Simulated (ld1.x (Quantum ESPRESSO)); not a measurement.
iron: TM pseudisation with PBE, scalar-relativistic reference atom.

| Quantity | Value |
| --- | --- |
| Element | Fe (Z = 26) |
| Generator | ld1.x (Quantum ESPRESSO) 7.5 |
| Type | norm-conserving Troullier–Martins (Kleinman–Bylander form) |
| Functional | PBE |
| Relativity | scalar-relativistic |
| Frozen core | [Ar] |
| Valence charge | 8 |
| Reference configuration | 3d6 4s2 4p0 |
| Partial waves | 4s (bound): rc 1.70 bohr; 3d (bound): rc 1.10 bohr; 4p (bound, empty): rc 3.70 bohr |
| Local potential | the p channel |
| Core correction | none |

All-electron outer shells of the reference configuration (PBE, scalar-relativistic, ld1.x):

```
shell  level (eV)  outermost node (bohr)  outermost maximum (bohr)
   3s      -94.02                   0.33                      0.70
   3p      -60.04                   0.30                      0.72
   3d       -7.50                      –                      0.71
   4s       -5.29                   1.00                      2.41
   4p       -1.33                   1.10                      3.33
```

Task: Does the generator finish with these settings?

Result: No. ld1.x (Quantum ESPRESSO) 7.5 stopped with "run_pseudo: Errors in PS-KS equation": the pseudo-atom solver did not find the valence states with the expected number of nodes, which is the usual sign of a ghost state.

Timing: the run behind this lasted 0.37 s of wall time on one thread (processor not recorded).
